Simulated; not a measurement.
Mg2+, configuration [He] 2s2 2p4 3d2 (not the ground configuration).

Method: non-relativistic Kohn-Sham, AM05, spin-polarised, spherical densities, point nucleus; open shells are filled with parallel spins first; computed with a radial shooting solver on a logarithmic mesh with Libxc functionals.

Energy parts (eV):
total: -5252.876
kinetic: 5241.223
electron-nucleus: -12113.570
Hartree: 1995.002
exchange-correlation: -375.531

Orbitals (lengths in bohr, moments of r in powers of bohr; <r^-3> diverges for s and p1/2; r(90%) holds 90 % of the orbital's charge):
orbital  occ.  eigenvalue (eV)   <1/r>  <r^-3>  r(90%)     <r^4>
1s up       1        -1327.848   11.55       -   0.235  0.001394
1s down     1        -1324.846   11.57       -   0.234  0.001379
2s up       1        -138.2880   2.247       -    1.02    0.4592
2s down     1        -132.1610   2.217       -    1.03    0.4806
2p up       3        -107.4358   2.156   31.28    1.01    0.4473
2p down     1        -100.5537   2.124   30.33    1.03    0.4854
3s up       0         -29.3431  0.6627       -    3.07     37.27
3p up       0         -22.8013  0.5925   3.301    3.40     56.02
3d up       2         -14.1217  0.4582  0.2136    4.10     115.8

The highest occupied level is 3d up at -14.122 eV. The configuration is held as typed, so some empty levels lie below it. The spin density at the nucleus is -0.525 e/bohr^3 (1s -1.717, 2s 1.192), a Fermi contact field of -27.5 T. The electron density at the nucleus is 1095 e/bohr^3. Virial ratio -V/T = 2.00222.

Timing: the run behind this took 0.11 s (wall time) on one thread (processor not recorded).
